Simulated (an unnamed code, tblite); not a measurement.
Removing an electron: Hf(vinyl)4 (C₈H₁₂Hf). Charge 0, multiplicity 1. Geometry: PBE0-D4/def2-SVP. The unnamed code, gas phase; energy differences of separate SCF runs; the oxidised species was run as a doublet alone.

Cartesian coordinates in Å:
```
Hf 0.001 0.000 0.003
C -1.235 1.812 0.070
C -2.025 1.547 1.125
H -1.416 2.729 -0.502
H -1.885 0.638 1.743
H -2.855 2.178 1.474
C 1.246 -0.004 1.809
C 2.035 1.059 1.579
H 1.432 -0.611 2.703
H 1.891 1.711 0.694
H 2.869 1.384 2.218
C 1.253 -0.017 -1.799
C 0.329 0.161 -2.758
H 2.310 -0.048 -2.089
H -0.754 0.196 -2.525
H 0.539 0.283 -3.831
C -1.262 -1.794 -0.067
C -0.341 -2.765 0.048
H -2.321 -2.076 -0.087
H 0.744 -2.540 0.068
H -0.555 -3.841 0.127
```

In the def2 sets Hf takes a core potential; there is no spin–orbit coupling. The xTB rows come from tblite. HOMO above LUMO, or a gap near zero within one spin, warns that the state may not be the lowest or that an electron is smeared out.

**Question.** Estimate orbital energies and vertical ionisation energies at: GFN1-xTB; GFN2-xTB; PBE-D4/def2-TZVP; r2SCAN-D4/def2-TZVP; PBE0-D4/def2-TZVP.

**Answer.** 
```json
{"level": "GFN1-xTB", "−HOMO (eV)": "10.61", "vertical IE (eV)": "12.90", "−LUMO (eV)": "8.15", "HOMO–LUMO gap (eV)": "2.46", "remarks": "–"}
{"level": "GFN2-xTB", "−HOMO (eV)": "9.06", "vertical IE (eV)": "11.38", "−LUMO (eV)": "6.79", "HOMO–LUMO gap (eV)": "2.27", "remarks": "–"}
{"level": "PBE-D4/def2-TZVP", "−HOMO (eV)": "6.12", "vertical IE (eV)": "8.47", "−LUMO (eV)": "1.92", "HOMO–LUMO gap (eV)": "4.20", "remarks": "gap within one spin near zero (+1 doublet)"}
{"level": "r2SCAN-D4/def2-TZVP", "−HOMO (eV)": "6.39", "vertical IE (eV)": "8.63", "−LUMO (eV)": "1.73", "HOMO–LUMO gap (eV)": "4.66", "remarks": "gap within one spin near zero (+1 doublet)"}
{"level": "PBE0-D4/def2-TZVP", "−HOMO (eV)": "7.41", "vertical IE (eV)": "8.96", "−LUMO (eV)": "1.02", "HOMO–LUMO gap (eV)": "6.39", "remarks": "–"}
```

Relaxing the oxidised species (PBE0-D4/def2-SVP) changes its energy by -0.87 eV at PBE0-D4/def2-TZVP, so the adiabatic ionisation energy to this nearest minimum is 8.09 eV. At PBE-D4/def2-TZVP it is 8.03 eV.    Raw xTB energy differences between charge states are shifted by several eV; the methods need an empirical correction for them.

Wall times with 21 atoms in the input: PBE-D4/def2-TZVP single point in the unnamed code (2 runs), 6 to 16 s each on 4 threads; PBE0-D4/def2-TZVP single point in the unnamed code (3 runs), 11 s to 2.1 min each on 4 threads; r2SCAN-D4/def2-TZVP single point in the unnamed code (2 runs), 15 to 40 s each on 4 threads. They ran on Arm Neoverse V2. The hosts were shared with other jobs. The unnamed code was a development build.
